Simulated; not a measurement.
A set of 12 reactions (ligand exchange), with CCSD(T)/CBS values in kJ/mol:

| reaction | ΔE |
| --- | --- |
| `B[SiH](C)N=C` + HBr → `B[SiH](Br)N=C` + CH₄ | -117.5 |
| `[F][Sc]([F])[O][SiH3]` + `O[SiH3]` → `[F][Sc]([O][SiH3])[O][SiH3]` + H–F | 16.4 |
| `[CH3][AlH][O][SiH2]C` + `OCS` → `[CH3][AlH][O]CS` + `C[SiH2]O` | 1.1 |
| `P[SiH2][SeH]` + `O[AsH2]` → `PO[AsH2]` + `[SiH3][SeH]` | 40.5 |
| `O=C[O][SnH3]` + `FCS` → `FC[S][SnH3]` + `O=CO` | -10.5 |
| `N[SiH2][SeH]` + CH₃OH → `CO[SiH2][SeH]` + NH₃ | -39.3 |
| `C[N]([GeH3])[SiH](O)F` + `CN[SiH2]Cl` → `CN([SiH2]Cl)[SiH](O)F` + `C[NH][GeH3]` | 14.0 |
| `F[Si]N([SiH3])[SiH3]` + HBr → `F[Si]Br` + `[SiH3]N[SiH3]` | -14.0 |
| `C[SiH2][GeH2][OH]` + H–F → `C[SiH2][GeH2][F]` + H₂O | -34.5 |
| `C=[CH][SnH2][Br]` + HCl → `C=[CH][SnH2][Cl]` + HBr | 18.6 |
| `N[SiH2][SiH2]N` + `B[TeH]` → `B[Te][SiH2]N` + `N[SiH3]` | -71.4 |
| `[OH][Ti]([OH])([F])[F]` + CH₃OH → `C[O][Ti]([OH])([F])[F]` + H₂O | -22.8 |

Isolated molecules relaxed with PBE0-D4/def2-TZVP; ΔE leaves out vibrations. CBS: MP2 limit from def2 TZ/QZ plus the TZ coupled-cluster correction, frozen cores. This one scheme is used for every species. DFT in def2-TZVPP. B3LYP here is the variant with VWN-RPA as its local correlation; programs differ in this. Elements past krypton have def2 core potentials. For As, Br, Ge, Sc, Se, Sn, Te, Ti outer-core shells are correlated without core-valence functions, which leaves a few kJ/mol of doubt a bond. Scalar relativity is left out up to krypton. Each species was taken in one conformer, which may not be the lowest. Close contacts that the SMILES don't draw, and that count in the energies: Br···B 2.40 Å in `B[SiH](Br)N=C`; S···Al 2.56 Å in `[CH3][AlH][O]CS`.

Question: Give the mean, mean absolute and largest difference (level minus CCSD(T)/CBS, kJ/mol) for: r2SCAN-D4, B3LYP-D4, ωB97X-V, ωB97M-V, PBE0, B3LYP, MP2/def2-TZVPP, CCSD/def2-TZVPP, CCSD(T)/def2-TZVPP, HF/def2-QZVPP, MP2/def2-QZVPP, SCS-MP2/def2-QZVPP, HF/CBS(def2), CCSD/CBS(def2). (An estimate is asked.)

Answer: the program gave:
| level | mean | mean absolute | largest |
| --- | --- | --- | --- |
| r2SCAN-D4 | -0.4 | 6.0 | 17.4 |
| B3LYP-D4 | -0.1 | 3.8 | 12.7 |
| ωB97X-V | 2.1 | 4.9 | 17.5 |
| ωB97M-V | 0.5 | 4.0 | 15.6 |
| PBE0 | 0.5 | 7.5 | 16.7 |
| B3LYP | 0.5 | 7.0 | 19.2 |
| MP2/def2-TZVPP | -0.9 | 3.1 | -8.9 |
| CCSD/def2-TZVPP | 2.4 | 3.7 | 11.9 |
| CCSD(T)/def2-TZVPP | 1.5 | 2.5 | 5.5 |
| HF/def2-QZVPP | 1.7 | 12.1 | 31.6 |
| MP2/def2-QZVPP | -1.8 | 2.6 | -11.9 |
| SCS-MP2/def2-QZVPP | -0.6 | 2.9 | -8.7 |
| HF/CBS(def2) | 1.7 | 12.2 | 31.7 |
| CCSD/CBS(def2) | 0.9 | 2.2 | 6.8 |

The largest T1 diagnostic in the set is 0.023, for `[OH][Ti]([OH])([F])[F]` (customary mark 0.02).

CCSD(T)/CBS is a level of theory with its own doubt, and the functionals carry their triple-zeta basis error, so these figures describe this set and don't rank the functionals.

Wall times of runs on species here (2 to 14 atoms): PBE0-D4/def2-TZVPP single point (43 runs), 0.15 to 12 s each on 2 to 4 threads, plus one NVIDIA H100 GPU for 3 of the runs; B3LYP-D4/def2-TZVPP single point (43 runs), 0.25 to 16 s each on 2 to 4 threads, plus one NVIDIA H100 GPU for 3 of the runs; B97M-V/def2-TZVPP single point (37 runs), 0.45 to 21 s each on 2 to 4 threads; CCSD(T)/def2-QZVPP single point (14 runs), 0.75 s to 8 min each on 2 to 4 threads, plus one NVIDIA H100 GPU for 3 of the runs; CCSD(T)/def2-TZVPP single point (43 runs), 0.25 s to 5.4 min each on 2 to 4 threads, plus one NVIDIA H100 GPU for 7 of the runs; PBE0-D4/def2-TZVP vibrational analysis (37 runs), 0.8 s to 5.6 min each on 2 to 4 threads, plus one NVIDIA H100 GPU for 2 of the runs. They ran on various AMD EPYC, Arm Neoverse and Intel Xeon processors (where recorded). Some hosts and some GPUs were shared, so the times are rough. The program was a development build.
